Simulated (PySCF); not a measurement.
**The second ionisation energy along the noble gases**

All values are computed (PySCF 2.14, energy differences of UHF-based or UKS calculations, no spin-orbit coupling). Values in eV. The last column holds reference values (NIST; (s) semi-empirical, (t) theoretical, else measured). Unmarked ones compare directly (S terms, centres of terms, or small fine structure); those marked * lie between the lowest fine-structure levels and include a spin-orbit shift.

```
                                                          element                                   configurations     UHF  MP2 (valence)  SCS-MP2 (valence)  CCSD(T) (valence)     PBE  r2SCAN           reference
                               He (def2-QZVPPD, non-relativistic)                               1s1 → no electrons  54.418            n/a                n/a                n/a  54.250  54.423          54.418 (t)
                               Ne (def2-QZVPPD, non-relativistic)                      [He] 2s2 2p5 → [He] 2s2 2p4  39.277         40.869             40.878             40.835  41.140  41.134            40.963 *
                               Ar (def2-QZVPPD, non-relativistic)                      [Ne] 3s2 3p5 → [Ne] 3s2 3p4  26.369         27.482             27.498             27.508  27.591  27.656            27.630 *
                               Kr (def2-QZVPPD, non-relativistic)            [Ar] 3d10 4s2 4p5 → [Ar] 3d10 4s2 4p4  23.222         24.174             24.191             24.234  24.303  24.421            24.360 *
Xe (def2-QZVPPD with the def2 core potential (28 electrons), ECP)            [Kr] 4d10 5s2 5p5 → [Kr] 4d10 5s2 5p4  20.067         20.921             20.941             21.003  21.050  21.120        20.975 (s) *
Rn (def2-QZVPPD with the def2 core potential (60 electrons), ECP)  [Xe] 4f14 5d10 6s2 6p5 → [Xe] 4f14 5d10 6s2 6p4  18.832         19.633             19.656             19.724  19.817  19.812  18.99 ± 0.06 (t) *
```

For a one-electron ion UHF is exact up to the basis, with infinite nuclear mass and no QED.

For Rn a determinant mixes LS terms or the coupling is close to jj, so these rows are model values.

"Valence" correlates the outer s and p shells and, in groups 3 to 12 and the f block, the outer d or f shell, open or full, or the next shell where the ion has no valence electron left; the wider scheme adds the next inner shell.
